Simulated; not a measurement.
Numerical settings for the neptunium ion Np67+, [Ar] 3d8. All-electron calculation, scalar-relativistic Kohn-Sham, PBE, spin-polarised, spherical densities, point nucleus; open shells are filled with parallel spins first (spin-orbit coupling, left out, can overturn this in heavy ions). Program: a radial shooting solver on a logarithmic mesh with Libxc functionals. The defaults (mesh step 0.008 in ln r, mesh end at 40 bohr or more with all orbitals vanishing there, Anderson mixing 0.5 over 9 steps, a residual threshold with the energy settled to 1e-9 hartree or 1e-11 of itself, here a cap of 63 iterations) give E = -24397.230 hartree and 3d at -7955.6 eV in 13 iterations. Run on one thread of a shared host, so times are rough (Arm Neoverse N1): 0.2 s of CPU time, 0.2 s wall, 13 iterations on 2476 mesh points. Changes against that run (0 stands for a change within the tolerance of the run):

| setting | iterations | converged | E (mhartree) | e(3d) (meV) | CPU (s) |
|---|---|---|---|---|---|
| mesh step in ln r 0.2 | 4 | no | diverged | - | 0.02 |
| mesh step in ln r 0.03 | 13 | yes | +0.0047 | 0 | 0.07 |
| mesh step in ln r 0.05 | 13 | yes | +0.079 | -0.011 | 0.05 |
| residual threshold 1e-13 | 18 | yes | 0 | 0 | 0.24 |
| residual threshold 1e-05 | 9 | yes | +0.00215 | +0.821 | 0.16 |
| mixing 1.5 | 13 | yes | 0 | 0 | 0.2 |
| linear mixing, mixing 0.5 | 33 | yes | 0 | 0 | 0.44 |
| linear mixing, mixing 0.05 | 63 | no | -432 | -8.49e+04 | 1 |
| mixing history 2 | 23 | yes | 0 | 0 | 0.3 |
| iteration cap 2 | 2 | no | +3.64e+04 | -1.83e+06 | 0.04 |

No run marked as converged misses the energy by more than 1 mhartree. A mesh that ends early acts as a hard wall.
